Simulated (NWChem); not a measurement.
```json
[
 {"": "A", "SMILES": "[CH3][GeH3]", "formula": "CH6Ge", "geometry optimised at": "PBE0/def2-SVP"},
 {"": "B", "SMILES": "N#P", "formula": "PN", "geometry optimised at": "PBE0/def2-SVP"},
 {"": "C", "SMILES": "CC(F)F", "formula": "C2H4F2", "geometry optimised at": "PBE0/def2-SVP"},
 {"": "D", "SMILES": "n1cncnc1", "formula": "C3H3N3", "geometry optimised at": "PBE0/def2-SVP"}
]
```

Rank by dipole moment, lowest first, as NWChem gives it at Hartree-Fock/def2-TZVPD.

D (0.00 D), A (0.69 D), C (2.40 D), B (3.27 D)
